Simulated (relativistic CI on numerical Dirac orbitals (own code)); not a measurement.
**Electric-dipole lines of Rg⁵⁰⁺**

Computed by Dirac-Coulomb-Breit CI, separate exchange-only KLI orbitals for each configuration, QED by a radiative potential, unscaled Slater integrals (own radial code, finite nucleus).

Configuration list (outside the closed core [Kr]): 4d10 4f14 5s, 4d10 4f14 5p, 4d10 4f14 5d, 4d10 4f13 5s2, 4d10 4f14 5f, 4d10 4f14 5g, 4d10 4f12 5s 5p2, 4d10 4f13 5s 5p, 4d10 4f13 5p2, 4d10 4f12 5s2 5p, 4d10 4f12 5s 5d2, 4d9 4f14 5s2, 4d10 4f13 5p 5d, 4d10 4f14 6s, 4d10 4f13 5s 5d, 4d10 4f12 5s2 5d. Levels of other configurations are missing.

```tsv
λ vac (Å)	Lower	Upper	A (s⁻¹)	E lower (Ry)	E upper (Ry)
23.698	4d10 4f13 5s2 2F°_7/2 [4]	4d9 4f14 5s2 2D_5/2 [56]	6.66e+12	28.3637	66.8163
28.046	4d10 4f13 5s 5p 4D_7/2 [6]	4d10 4f13 5s 5d 4F°_7/2 [68]	3.71e+12	35.6659	68.1578
28.159	4d10 4f13 5s 5p 4D_7/2 [6]	4d10 4f13 5s 5d 2H°_9/2 [67]	2.99e+12	35.6659	68.0275
28.275	4d10 4f13 5s 5p 2G_7/2 [8]	4d10 4f13 5s 5d 2G°_9/2 [74]	3.17e+12	36.2554	68.4841
28.332	4d10 4f13 5p2 2F°_7/2 [16]	4d10 4f13 5p 5d 2F_7/2 [146]	7.48e+12	44.8915	77.0552
28.454	4d10 4f13 5s 5p 2G_7/2 [11]	4d10 4f13 5s 5d 2H°_9/2 [88]	6.25e+12	38.8920	70.9178
28.495	4d10 4f13 5p2 2F°_7/2 [16]	4d10 4f13 5p 5d 2G_9/2 [144]	7.19e+12	44.8915	76.8715
28.504	4d10 4f13 5s 5p 2G_9/2 [7]	4d10 4f13 5s 5d 2H°_11/2 [70]	5.78e+12	36.2453	68.2153
28.510	4d10 4f13 5p2 2F°_5/2 [17]	4d10 4f13 5p 5d 2G_7/2 [157]	7.16e+12	47.5730	79.5363
28.783	4d10 4f14 5p 2P°_1/2 [2]	4d10 4f14 5d 2D_3/2 [14]	5.12e+12	8.2171	39.8773
32.370	4d10 4f13 5s 5p 4D_7/2 [6]	4d10 4f13 5p2 4F°_9/2 [36]	2.48e+12	35.6659	63.8178
32.392	4d10 4f13 5s2 2F°_7/2 [4]	4d10 4f13 5s 5p 2F_7/2 [25]	4.78e+12	28.3637	56.4964
32.410	4d10 4f13 5s2 2F°_5/2 [5]	4d10 4f13 5s 5p 2F_5/2 [35]	4.78e+12	30.9917	59.1087
32.591	4d10 4f13 5s2 2F°_5/2 [5]	4d10 4f13 5s 5p 2G_7/2 [33]	4.67e+12	30.9917	58.9522
32.623	4d10 4f13 5s2 2F°_7/2 [4]	4d10 4f13 5s 5p 2G_9/2 [24]	4.71e+12	28.3637	56.2967
32.729	4d10 4f13 5s2 2F°_7/2 [4]	4d10 4f13 5s 5p 2D_5/2 [23]	4.04e+12	28.3637	56.2067
32.876	4d10 4f13 5s 5p 2G_9/2 [7]	4d10 4f13 5p2 2H°_11/2 [38]	2.33e+12	36.2453	63.9633
33.079	4d10 4f14 5s 2S_1/2 [1]	4d10 4f14 5p 2P°_3/2 [3]	3.39e+12	0.0000	27.5484
56.706	4d10 4f13 5s 5p 4G_11/2 [18]	4d10 4f13 5s 5d 4H°_13/2 [93]	1.02e+12	55.1433	71.2133
58.279	4d10 4f14 5p 2P°_3/2 [3]	4d10 4f14 5d 2D_5/2 [15]	9.70e+11	27.5484	43.1848
```

Terms are leading LS components. Brackets give the number of a level in order of energy, since labels repeat. The list gives strong lines, with weight on those to low levels, without lines whose two gauges differ by over a factor of 2.5, among the lowest 200 of 1620 levels, so that lines to higher ones, which can be the strongest, are missing. Levels whose partners in the same complex of configurations lie outside the list can be far off, and so can their lines. Rates are taken at the computed energies, electric ones in the length gauge.

At this charge energies of transitions that change n are usually good to better than 1 %, and those within a shell (Δn = 0) to a few per cent.

LS names give the leading component of a level, which can be under half, so a name can repeat, a term be missing and a line seem to break the LS rules.

The calculation behind this took 2.8 s (wall time) on one thread (processor not recorded).
